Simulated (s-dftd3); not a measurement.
C$_{2}$H$_{6}$ClGe, charge +1, singlet, geometry from GFN2-xTB (a state made from the parent by changing its charge); s-dftd3 1.4.0 with D3(op) for revpbe.

Input for s-dftd3:
```
$ s-dftd3 mol.xyz --op revpbe --json dftd3.json --noedisp --grad

# file mol.xyz
10

C     -1.61983104    -1.34966881     0.28759871
Ge     0.03645847    -0.26158387     0.06499447
C      1.92849915    -0.85963038     0.26358583
Cl    -0.23977376     1.71698191    -0.42805460
H     -1.58949642    -1.87893418     1.24142083
H     -1.67573651    -2.08521378    -0.51753591
H     -2.48749266    -0.68919180     0.24763680
H      2.59070208    -0.06829497    -0.09135208
H      2.12909161    -1.06527454     1.31715606
H      2.09040585    -1.77530393    -0.30732777
```

Output, abridged:

```
-----------------------------------
 s i m p l e   D F T - D 3  v1.4.0
-----------------------------------

Optimized power damping: revpbe-D3(op)
--------------------
   s6        1.0000
   s8        1.4477
   s9        0.0000
   a1        0.6000
   a1        2.5000
  alp       14.0000
 beta        0.0000
--------------------

Dispersion energy:      -2.4305616264823E-02 Eh

Gradient norm:           2.3944587582783E-03 Eh/a0
--------------------------------------------------
     #    Z           dE/dx      dE/dy      dE/dz
--------------------------------------------------
     1    6 C    -5.390E-04 -4.741E-04  1.023E-04
     2   32 Ge   -7.761E-05  5.545E-04 -1.387E-04
     3    6 C     6.487E-04 -3.105E-04  9.362E-05
     4   17 Cl   -2.136E-04  1.531E-03 -3.806E-04
     5    1 H    -2.400E-04 -3.182E-04  3.380E-04
     6    1 H    -2.550E-04 -3.927E-04 -2.249E-04
     7    1 H    -5.921E-04 -1.000E-04  6.375E-05
     8    1 H     5.994E-04  3.466E-05 -5.977E-05
     9    1 H     3.345E-04 -1.554E-04  3.659E-04
    10    1 H     3.348E-04 -3.691E-04 -1.596E-04
--------------------------------------------------

Virial:
--------------------------------------------------
      component           x          y          z
--------------------------------------------------
          x       1.402E-02  4.205E-04  1.372E-04
          y       4.205E-04  1.076E-02 -2.170E-03
          z       1.372E-04 -2.170E-03  2.450E-03
--------------------------------------------------

[Info] JSON dump of results written to 'dftd3.json'
```
